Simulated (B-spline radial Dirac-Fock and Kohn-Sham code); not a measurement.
**Magnetic form factor of the 6d shell of Np⁺**

System: Np⁺, configuration [Rn] 5f2 6d3 7s1 (not the ground configuration).

Input of the calculation (task.json; shells as n, l, electrons):

```json
{"items": [{
  "Z": 93,
  "q": 1,
  "cfg": [[1, 0, 2], [2, 0, 2], [2, 1, 6], [3, 0, 2], [3, 1, 6], [3, 2, 10], [4, 0, 2], [4, 1, 6], [4, 2, 10], [4, 3, 14], [5, 0, 2], [5, 1, 6], [5, 2, 10], [5, 3, 2], [6, 0, 2], [6, 1, 6], [6, 2, 3], [7, 0, 1]],
  "A": 237,
  "rrms": 5.7436,
  "do": ["scatter"],
  "s": [0.0, 0.05, 0.1, 0.15, 0.2, 0.25, 0.3, 0.35, 0.4, 0.45, 0.5, 0.6, 0.7, 0.8, 0.9, 1.0, 1.1, 1.2, 1.4, 1.6, 1.8, 2.0, 2.5, 3.0, 3.5, 4.0, 5.0, 6.0],
  "pz": [0, 0.1, 0.14, 0.21, 0.3, 0.43, 0.62, 0.9, 1.3, 1.9, 2.7, 3.9, 5.6, 8.1, 12.0, 17.0, 24.0, 35.0, 50.0, 72.0, 100.0],
  "hv_scatter": [2000, 5000, 10000, 17479.3, 20000, 30000, 50000, 200000]
}]}
```

Run with: `python xray_run.py task.json out`

Calculated with a radial B-spline solver, using relativistic Hartree-Fock (Dirac-Fock) wave functions, averaged over the configuration. ⟨j_K⟩ is the integral of the 6d radial density with the spherical Bessel function j_K(4πsr), s = sin θ/λ.

```
s (Å⁻¹)     ⟨j0⟩     ⟨j2⟩     ⟨j4⟩
      0   1.0000   0.0000   0.0000
   0.05   0.8645   0.0525   0.0012
    0.1   0.5565   0.1563   0.0145
   0.15   0.2559   0.2225   0.0470
    0.2   0.0623   0.2204   0.0853
   0.25  -0.0234   0.1724   0.1115
    0.3  -0.0408   0.1117   0.1183
   0.35  -0.0275   0.0591   0.1086
    0.4  -0.0070   0.0227   0.0892
   0.45   0.0097   0.0019   0.0666
    0.5   0.0195  -0.0069   0.0452
    0.6   0.0213  -0.0047   0.0143
    0.7   0.0123   0.0044   0.0002
    0.8   0.0032   0.0104  -0.0024
    0.9  -0.0018   0.0114   0.0000
      1  -0.0031   0.0093   0.0034
    1.1  -0.0020   0.0061   0.0059
    1.2  -0.0001   0.0030   0.0069
    1.4   0.0029  -0.0005   0.0056
    1.6   0.0036  -0.0008   0.0029
```

Radial moments of the shell: ⟨r²⟩ = 7.903, ⟨r⁴⟩ = 104.5, ⟨r⁶⟩ = 2184 in powers of bohr.
